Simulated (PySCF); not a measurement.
FGa, singlet, at a GFN2-xTB geometry (such geometries of metal compounds can be far from the true shape).

The PySCF input:
```python
from pyscf import gto, scf, dft

mol = gto.Mole()
mol.atom = '''
    Ga   -0.000000   -0.000000   -0.404797
    F     0.000000    0.000000    1.394301
'''
mol.basis = 'def2-svpd'
mol.charge = 0
mol.spin = 0
mol.verbose = 4
mol.build()

mf = dft.RKS(mol)
mf.xc = 'blyp'
mf = mf.density_fit(auxbasis='def2-universal-jkfit')
mf.kernel()
```

What is the computed total energy (PySCF with DF-BLYP/def2-SVPD)?

-55089.8162 eV

Estimate the nuclear repulsion energy that DF-BLYP/def2-SVPD returns for this input.

82.0636 Eh

What HOMO energy does DF-BLYP/def2-SVPD give?

-6.84 eV

Estimate the number of basis functions that DF-BLYP/def2-SVPD returns for this input.

61

What is the computed Mulliken (on the basis functions themselves) charges in atom order (DF-BLYP/def2-SVPD)?

Ga1 0.53, F2 -0.53
